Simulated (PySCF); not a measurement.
C₃H₈Si. Atoms are numbered in the order given.

```xyz
12

C      1.3351     0.1831     0.0000
C      0.3986    -0.1530    -1.2047
Si    -1.0615     0.0565     0.0000
C      0.3986    -0.1530     1.2047
H      2.2971    -0.3568     0.0000
H      1.5711     1.2600     0.0000
H      0.5078    -1.2057    -1.5137
H      0.5057     0.4810    -2.0965
H     -1.6499     1.4296     0.0000
H     -2.1781    -0.9372     0.0000
H      0.5078    -1.2057     1.5137
H      0.5057     0.4810     2.0965
```

The structure is a stationary point at B3LYP-D3(BJ)/def2-SVP.

Computed with CAM-B3LYP/def2-TZVP (PySCF).

Atomic charges (e):

```tsv
atom	IAO	meta-Löwdin	Löwdin
C1	-0.24	-0.18	-0.28
C2	…	-0.45	-0.36
Si3	…	0.64	0.32
C4	…	-0.45	-0.36
H5	0.13	0.10	0.12
H6	0.13	0.10	0.14
H7	…	0.11	0.14
H8	…	0.11	0.12
H9	-0.14	-0.11	-0.04
H10	-0.14	-0.11	-0.04
H11	…	0.11	0.14
H12	…	0.11	0.12
```

What belongs in the gaps? (Estimate from the structure and the level; the computed values follow.)


- C2, IAO: -0.55
- Si3, IAO: 0.80
- C4, IAO: -0.55
- H7, IAO: 0.14
- H8, IAO: 0.14
- H11, IAO: 0.14
- H12, IAO: 0.14

Computed Mayer and Wiberg (Löwdin basis) orders of the bonds:
```csv
bond,Mayer,Wiberg
C1–C2,0.92,1.20
C2–Si3,0.98,1.10
C1–C4,0.92,1.20
Si3–C4,0.98,1.10
C1–H5,0.97,0.88
C1–H6,0.98,0.86
C2–H7,0.95,0.87
C2–H8,0.97,0.89
Si3–H9,0.96,0.93
Si3–H10,0.95,0.94
C4–H11,0.95,0.87
C4–H12,0.97,0.89
```
